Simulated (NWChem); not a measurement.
C3H5BFN; SMILES CB1C=N[C@@H]1F

```xyz
11

C      0.2719    -2.1089    -0.0788
B     -0.2784    -0.7104     0.3280
C     -1.5440     0.0930     0.0256
N     -0.7654     1.0481    -0.4049
C      0.4258     0.7129     0.4024
F      1.6016     0.9105    -0.2468
H      1.0983    -1.9932    -0.7993
H     -0.4783    -2.7973    -0.4910
H      0.7202    -2.5793     0.8146
H     -2.6135     0.0490    -0.2078
H      0.4208     1.3040     1.3290
```
Atoms are numbered in this order, from 1.

Level: PBE0/def2-SVP (NWChem), optimised geometry, unscaled harmonic frequencies. 

List the harmonic frequencies with IR intensities, and the thermochemistry.


| frequency (cm⁻¹) | IR intensity (km/mol) |
|---|---|
| 62 | 1.3 |
| 170 | 10.4 |
| 194 | 5.7 |
| 354 | 0.5 |
| 438 | 1.1 |
| 545 | 16.0 |
| 589 | 3.2 |
| 762 | 30.4 |
| 827 | 2.0 |
| 846 | 33.8 |
| 922 | 28.1 |
| 968 | 11.0 |
| 1050 | 45.9 |
| 1112 | 31.0 |
| 1157 | 67.6 |
| 1246 | 68.5 |
| 1294 | 14.6 |
| 1357 | 58.7 |
| 1403 | 94.9 |
| 1425 | 7.1 |
| 1435 | 26.6 |
| 1570 | 4.8 |
| 3050 | 0.3 |
| 3132 | 1.6 |
| 3139 | 9.9 |
| 3176 | 6.7 |
| 3205 | 5.4 |

```yaml
zero_point_energy: 50.6 kcal/mol
thermal correction to the enthalpy at 298.15 K (with zero-point energy): 55.1 kcal/mol
heat capacity Cv: 21.2 cal/(mol K)
entropy at 298.15 K and 1 atm (symmetry number 1): 78.8 cal/(mol K)
dipole_moment: 2.58 D
```

Rigid rotor and harmonic oscillator; modes under 100 cm⁻¹ make the entropy uncertain.
